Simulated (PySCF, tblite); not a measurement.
Isomers of C6H7ClO. Calculated harmonic vibrations of the isolated species, GFN2-xTB (tblite), most abundant isotopes, no scaling. This tight-binding method is rough: wavenumbers can miss measured ones by several per cent, in bad cases by 10 to 20. One conformer each.

Electronic energies: PBE0/pcSseg-1 single points on the GFN2-xTB geometries (PySCF, gas phase).

```tsv
SMILES	electronic energy, lowest = 0 (kJ/mol)
ClCC1C=COC=C1	109.9
O=C(Cl)C1=CCCC1	0.0
C=C/C(=C/C)C(=O)Cl	97.6
C=C[C@@H]1C[C@@H]1C(=O)Cl	100.8
```

Problem. How do GFN2-xTB zero-point energies change the relative energies?

Solution. 
| SMILES | ZPE (kJ/mol) | of it from modes above 1550 cm⁻¹ | electronic (kJ/mol) | with ZPE, lowest = 0 (kJ/mol) | lowest mode (cm⁻¹) | rings |
| --- | --- | --- | --- | --- | --- | --- |
| O=C(Cl)C1=CCCC1 | 301.5 | 146.7 | 0.0 | 0.0 | 46 | 1 |
| C=C/C(=C/C)C(=O)Cl | 290.9 | 159.0 | 97.6 | 87.0 | 27 | 0 |
| C=C[C@@H]1C[C@@H]1C(=O)Cl | 295.7 | 150.5 | 100.8 | 94.9 | 40 | 1 |
| ClCC1C=COC=C1 | 299.6 | 147.4 | 109.9 | 108.0 | 48 | 1 |

The zero-point energies span 10.6 kJ/mol, from `C=C/C(=C/C)C(=O)Cl` to `O=C(Cl)C1=CCCC1`. The order is unchanged.

Problem. And how do the electronic energies of GFN2-xTB itself compare?

Solution. `O=C(Cl)C1=CCCC1` 0.0; `C=C/C(=C/C)C(=O)Cl` 119.1; `C=C[C@@H]1C[C@@H]1C(=O)Cl` 106.1; `ClCC1C=COC=C1` 69.0 kJ/mol, lowest = 0. Against the energies above, taken from the same isomer `O=C(Cl)C1=CCCC1`, the largest difference is 40.9 kJ/mol.

Problem. What do entropy and thermal enthalpy add at 298.15 K and 1 bar (rigid rotor, harmonic oscillator, one conformer each)?

Solution. 
```csv
SMILES,point group,symmetry number,S (J/(mol K)),H − H(0) (kJ/mol),ZPE + H − H(0) − TS (kJ/mol)
O=C(Cl)C1=CCCC1,C1,1,372.3,22.91,213.4
C=C/C(=C/C)C(=O)Cl,C1,1,403.3,27.02,197.7
C=C[C@@H]1C[C@@H]1C(=O)Cl,C1,1,383.4,24.36,205.7
ClCC1C=COC=C1,Cs,1,366.0,22.06,212.5
```

Wall times with 15 atoms in the input, where recorded: PBE0/pcSseg-1 NMR shielding in PySCF (4 runs), 16 to 42 s each. They ran on one thread of various Arm Neoverse and Intel Xeon processors (where recorded). Some hosts were shared with other jobs.
